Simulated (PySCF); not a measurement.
Species: MoCpCl2(PH3), C5H8Cl2MoP (quartet state).
Bonds: Mo1–C2, Mo1–C3, Mo1–C4, Mo1–C5, Mo1–C6, Mo1–Cl12, Mo1–Cl13, Mo1–P14, C2–C3, C2–C6, C3–C4, C4–C5, C5–C6. Hydrogens: H7 on C2; H8 on C3; H9 on C4; H10 on C5; H11 on C6; H15, H16, H17 on P14.

Computed by this run: PySCF 2.14.0, PBE0-D3(BJ)/def2-SVP geometry optimisation, gas phase, def2 core potentials past Kr; unrestricted, density fitting, grid level 1; the optimiser is geomeTRIC in internal coordinates, started from a GFN2-xTB structure with every atom displaced at random (about 0.03 Å).

Step 4: E = -41476.2009 eV
```
atom  x, y, z in Å  |  force x, y, z in eV/Å
Mo1     0.1818    0.3103   -0.5339    0.001   0.174  -0.106
C2      0.0437   -0.7505    1.5353   -0.034  -0.060  -0.025
C3     -0.9425    0.2826    1.5151   -0.120   0.050   0.034
C4     -0.2635    1.5221    1.3970    0.394  -0.046   0.034
C5      1.1416    1.2626    1.3513   -0.278  -0.069   0.039
C6      1.3252   -0.1485    1.4472    0.012   0.037  -0.045
H7     -0.1559   -1.8187    1.6187    0.009  -0.005   0.017
H8     -2.0251    0.1527    1.5840    0.125  -0.018  -0.035
H9     -0.7178    2.5062    1.3028   -0.083  -0.003   0.007
H10     1.9346    2.0019    1.2485   -0.029   0.028  -0.013
H11     2.2833   -0.6659    1.4324   -0.012  -0.025  -0.015
Cl12    2.0293    0.1507   -2.0142    0.019  -0.055   0.026
Cl13   -0.9394    1.9471   -1.8302   -0.052  -0.010  -0.003
P14    -0.8000   -1.3797   -2.1517    0.046   0.027   0.173
H15     0.0333   -2.4371   -2.5919   -0.018  -0.012  -0.026
H16    -1.1825   -0.8082   -3.3870    0.014  -0.033  -0.032
H17    -1.9746   -2.1283   -1.8631    0.006   0.020  -0.028
```

Step 5: E = -41476.2084 eV
```
atom  x, y, z in Å  |  force x, y, z in eV/Å
Mo1     0.1826    0.3219   -0.5349   -0.018   0.142  -0.064
C2      0.0417   -0.7523    1.5281   -0.045  -0.016  -0.040
C3     -0.9434    0.2830    1.5136    0.117   0.045  -0.022
C4     -0.2590    1.5220    1.4025    0.056  -0.036   0.021
C5      1.1384    1.2595    1.3533   -0.003   0.054   0.030
C6      1.3236   -0.1502    1.4417    0.007  -0.065  -0.055
H7     -0.1599   -1.8208    1.6019    0.014  -0.004   0.021
H8     -2.0212    0.1490    1.5662   -0.066  -0.009   0.012
H9     -0.7167    2.5053    1.3070   -0.047  -0.014   0.024
H10     1.9285    2.0016    1.2426   -0.020   0.000   0.019
H11     2.2800   -0.6702    1.4145   -0.007  -0.009   0.004
Cl12    2.0370    0.1415   -2.0036    0.022  -0.033   0.012
Cl13   -0.9551    1.9513   -1.8297   -0.023  -0.026   0.003
P14    -0.7929   -1.3732   -2.1353    0.044  -0.006   0.022
H15     0.0318   -2.4367   -2.5796   -0.006  -0.006   0.015
H16    -1.1748   -0.8169   -3.3786    0.017  -0.008  -0.009
H17    -1.9690   -2.1156   -1.8496   -0.042  -0.010   0.009
```

Task: Estimate the geometry and energy of step 6. (The exact step hangs on the optimiser's Hessian estimate; all steps are aligned on step 5, rigid shifts and turns removed.)

Result: E = -41476.2119 eV, largest force 0.158 eV/Å
```
atom  x, y, z in Å  |  force x, y, z in eV/Å
Mo1     0.1837    0.3326   -0.5384   -0.014   0.118  -0.028
C2      0.0396   -0.7531    1.5167   -0.029   0.007  -0.037
C3     -0.9432    0.2844    1.5096    0.153   0.012  -0.037
C4     -0.2558    1.5230    1.4081   -0.116  -0.036   0.014
C5      1.1381    1.2595    1.3568    0.103   0.040   0.010
C6      1.3221   -0.1518    1.4326    0.012  -0.066  -0.036
H7     -0.1625   -1.8219    1.5849    0.010  -0.002   0.014
H8     -2.0201    0.1485    1.5556   -0.103   0.007   0.027
H9     -0.7196    2.5042    1.3197   -0.012  -0.001   0.023
H10     1.9269    2.0030    1.2482   -0.003  -0.006   0.026
H11     2.2765   -0.6749    1.3980    0.002   0.004   0.011
Cl12    2.0440    0.1357   -1.9988    0.014  -0.019   0.009
Cl13   -0.9655    1.9520   -1.8335   -0.017  -0.015  -0.008
P14    -0.7886   -1.3694   -2.1246    0.018  -0.035  -0.037
H15     0.0317   -2.4389   -2.5634    0.000  -0.007   0.033
H16    -1.1680   -0.8274   -3.3753    0.015   0.005   0.000
H17    -1.9679   -2.1063   -1.8359   -0.034  -0.006   0.016
```

The energy changes by -0.0034 eV. The first-order estimate −F·Δx gives -0.0049 eV and the mean of the old and new forces, exact on a quadratic surface, -0.0036 eV. The step makes an angle of 69° with the force vector and moves no atom by more than 0.017 Å.

What follows is the cost of the whole optimisation. On one thread of an AMD EPYC, no GPU (shared host), this took 34 min and 1.3 GiB of memory at its peak.
